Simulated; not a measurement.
The aim was a calculation of methane (CH₄), singlet, at a GFN2-xTB geometry with B3LYP/pcseg-1 run with an electronic-structure code.

Input for the program:
Input:
```yaml
crystal:
  periodic: [false, false, false]
  atoms:
    - {symbol: C, position_ang: [0.00000000, 0.00000000, 0.00000000]}
    - {symbol: H, position_ang: [0.63659729, 0.62709564, 0.61038865]}
    - {symbol: H, position_ang: [-0.62802620, -0.60691709, 0.63899460]}
    - {symbol: H, position_ang: [0.61285682, -0.64240181, -0.61871302]}
    - {symbol: H, position_ang: [-0.62142791, 0.62222325, -0.63067023]}
basis:
  gaussian:
    orbitals: pcseg-1.json
hamiltonian:
  xc: b3lyp
magnetization: {spin_polarized: true, initial_magnetization: 1}
```
The basis file holds pcseg-1 in the JSON format of the Basis Set Exchange.

It wrote (shortened):

```
Error: a molecule whose nuclei and cores have a total charge of 10 cannot have a net charge of 0 together with 1 unpaired electrons
```

Question: Why isn't this the intended calculation, and what should change?

Answer: initial_magnetization was given the multiplicity, not the unpaired electrons. The program stops before any SCF cycle: `Error: a molecule whose nuclei and cores have a total charge of 10 cannot have a net charge of 0 together with 1 unpaired electrons`. Mend: 0.
```diff
   xc: b3lyp
-magnetization: {spin_polarized: true, initial_magnetization: 1}
```
The mended run converges to -40.51174 Eh.
